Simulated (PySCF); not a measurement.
Isomers of C5H9ClSSi.

All values: CAM-B3LYP/def2-SVPD (PySCF) at GFN2-xTB geometries, gas phase, one conformer each. Core orbitals are frozen in the response; Δα² is half the sum of the squared differences of the principal polarisabilities.

(1) Rank by HOMO energy, lowest first.
A. `Cl[Si@H]1SCC12CCC2`
B. `[CH:1]#[C:2][CH2:3][S:4][Si@H:5]([Cl:6])[CH2:7][CH3:8]` with C2–C3–S4–Si5 -64°, C3–S4–Si5–Cl6 -49°, S4–Si5–C7–C8 175°
C. `[CH2:1]=[CH:2]/[C:3]([CH3:4])=[C:5](\[Cl:6])[S:7][SiH3:8]` with C1–C2–C3–C4 0°, C3–C5–S7–Si8 178°
D. `[CH2:1]=[CH:2]/[CH:3]=[C:4](/[CH3:5])[S:6][SiH2:7][Cl:8]` with C1–C2–C3–C4 -176°, C3–C4–S6–Si7 81°, C4–S6–Si7–Cl8 56°
E. `[CH2:1]=[CH:2]/[CH:3]=[C:4](\[CH3:5])[S:6][SiH2:7][Cl:8]` with C1–C2–C3–C4 178°, C3–C4–S6–Si7 118°, C4–S6–Si7–Cl8 -42°

(2) Rank by mean static polarisability, highest first.
A. `[CH2:1]=[C:2]([Cl:3])[C@@H:4]1[CH2:5][C@@H:6]1[S:7][SiH3:8]` with C1–C2–C4–C5 23°, C5–C6–S7–Si8 -151°
B. `Cl[Si@H]1SCC12CCC2`
C. `[CH2:1]=[CH:2]/[CH:3]=[C:4](/[CH3:5])[S:6][SiH2:7][Cl:8]` with C1–C2–C3–C4 -176°, C3–C4–S6–Si7 81°, C4–S6–Si7–Cl8 56°
D. `[SiH3:1][CH2:2][C:3](=[S:4])[C:5]1([Cl:6])[CH2:7][CH2:8]1` with Si1–C2–C3–S4 -106°, C2–C3–C5–Cl6 -5°
E. `[CH2:1]=[C:2]([Cl:3])[C@@H:4]1[CH2:5][C@H:6]1[S:7][SiH3:8]` with C1–C2–C4–C5 -147°, C5–C6–S7–Si8 -81°
F. `[CH2:1]=[CH:2]/[C:3]([CH3:4])=[C:5](\[Cl:6])[S:7][SiH3:8]` with C1–C2–C3–C4 0°, C3–C5–S7–Si8 178°

(3) Rank by polarisability anisotropy Δα, lowest first.
A. `[CH2:1]=[CH:2]/[CH:3]=[C:4](\[CH3:5])[S:6][SiH2:7][Cl:8]` with C1–C2–C3–C4 178°, C3–C4–S6–Si7 118°, C4–S6–Si7–Cl8 -42°
B. `[CH2:1]=[CH:2]/[CH:3]=[C:4](/[CH3:5])[S:6][SiH2:7][Cl:8]` with C1–C2–C3–C4 -176°, C3–C4–S6–Si7 81°, C4–S6–Si7–Cl8 56°
C. `[CH2:1]=[C:2]([Cl:3])[C@@H:4]1[CH2:5][C@H:6]1[S:7][SiH3:8]` with C1–C2–C4–C5 -147°, C5–C6–S7–Si8 -81°
D. `[CH:1]#[C:2][CH2:3][S:4][Si@H:5]([Cl:6])[CH2:7][CH3:8]` with C2–C3–S4–Si5 -64°, C3–S4–Si5–Cl6 -49°, S4–Si5–C7–C8 175°
E. `[CH2:1]=[CH:2]/[C:3]([CH3:4])=[C:5](\[Cl:6])[S:7][SiH3:8]` with C1–C2–C3–C4 0°, C3–C5–S7–Si8 178°
F. `[CH3:1][S:2][C:3]1=[CH:4][Si@@:5]([CH3:6])([Cl:7])[CH2:8]1` with C1–S2–C3–C4 1°

Answers

(1) B (-8.46 eV), A (-8.23 eV), D (-7.88 eV), E (-7.72 eV), C (-7.30 eV).

(2) F (19.68 Å³), C (18.56 Å³), E (17.89 Å³), D (17.52 Å³), A (17.11 Å³), B (16.28 Å³).

(3) D (4.45 Å³), B (7.90 Å³), F (8.12 Å³), C (8.53 Å³), A (11.16 Å³), E (15.65 Å³).

All values together:

```
                       SMILES  μ (D)  HOMO (eV)  LUMO (eV)  α (Å³)  Δα (Å³)
       C=C/C(C)=C(/Cl)S[SiH3]   0.55      -7.33      -0.07   19.49    14.65
        CSC1=C[Si@@](C)(Cl)C1   2.09      -7.69       0.86   17.69     8.12
C=C(Cl)[C@@H]1C[C@@H]1S[SiH3]   1.13      -8.19       0.72   17.11     2.00
            C#CCS[Si@H](Cl)CC   0.82      -8.46       0.69   17.19     4.45
        [SiH3]CC(=S)C1(Cl)CC1   1.64      -7.80      -1.01   17.52     5.75
     C[C@@H]1CC=C(Cl)S[SiH2]1   3.42      -7.93       0.60   17.17     6.57
           Cl[Si@H]1SCC12CCC2   2.53      -8.23       0.70   16.28     3.17
       C=C/C(C)=C(\Cl)S[SiH3]   0.14      -7.30      -0.09   19.68    15.65
 C=C(Cl)[C@@H]1C[C@H]1S[SiH3]   0.97      -8.21       0.73   17.89     8.53
         C=C/C=C(\C)S[SiH2]Cl   1.11      -7.72      -0.10   19.02    11.16
         C=C/C=C(/C)S[SiH2]Cl   1.02      -7.88      -0.08   18.56     7.90
```

Conformers: `[CH2:1]=[CH:2]/[C:3]([CH3:4])=[C:5](/[Cl:6])[S:7][SiH3:8]` with C1–C2–C3–C4 1°, C3–C5–S7–Si8 -174°; `[CH3:1][S:2][C:3]1=[CH:4][Si@@:5]([CH3:6])([Cl:7])[CH2:8]1` with C1–S2–C3–C4 1°; `[CH2:1]=[C:2]([Cl:3])[C@@H:4]1[CH2:5][C@@H:6]1[S:7][SiH3:8]` with C1–C2–C4–C5 23°, C5–C6–S7–Si8 -151°; `[CH:1]#[C:2][CH2:3][S:4][Si@H:5]([Cl:6])[CH2:7][CH3:8]` with C2–C3–S4–Si5 -64°, C3–S4–Si5–Cl6 -49°, S4–Si5–C7–C8 175°; `[SiH3:1][CH2:2][C:3](=[S:4])[C:5]1([Cl:6])[CH2:7][CH2:8]1` with Si1–C2–C3–S4 -106°, C2–C3–C5–Cl6 -5°; `[CH3:1][C@@H:2]1[CH2:3][CH:4]=[C:5]([Cl:6])[S:7][SiH2:8]1` with C1–C2–C3–C4 171°, C2–C3–C4–C5 64°, C4–C5–S7–Si8 -42°, C5–S7–Si8–C2 27°; `[CH2:1]=[CH:2]/[C:3]([CH3:4])=[C:5](\[Cl:6])[S:7][SiH3:8]` with C1–C2–C3–C4 0°, C3–C5–S7–Si8 178°; `[CH2:1]=[C:2]([Cl:3])[C@@H:4]1[CH2:5][C@H:6]1[S:7][SiH3:8]` with C1–C2–C4–C5 -147°, C5–C6–S7–Si8 -81°; `[CH2:1]=[CH:2]/[CH:3]=[C:4](\[CH3:5])[S:6][SiH2:7][Cl:8]` with C1–C2–C3–C4 178°, C3–C4–S6–Si7 118°, C4–S6–Si7–Cl8 -42°; `[CH2:1]=[CH:2]/[CH:3]=[C:4](/[CH3:5])[S:6][SiH2:7][Cl:8]` with C1–C2–C3–C4 -176°, C3–C4–S6–Si7 81°, C4–S6–Si7–Cl8 56°.

Cost: 11 timed runs behind this (TDDFT CAM-B3LYP/def2-SVPD; inputs of 17 atoms) took 1.8 to 2.5 min of wall time each (median 2.3 min), on one thread of Arm Neoverse N1 or Arm Neoverse V1. The hosts were shared with other jobs.
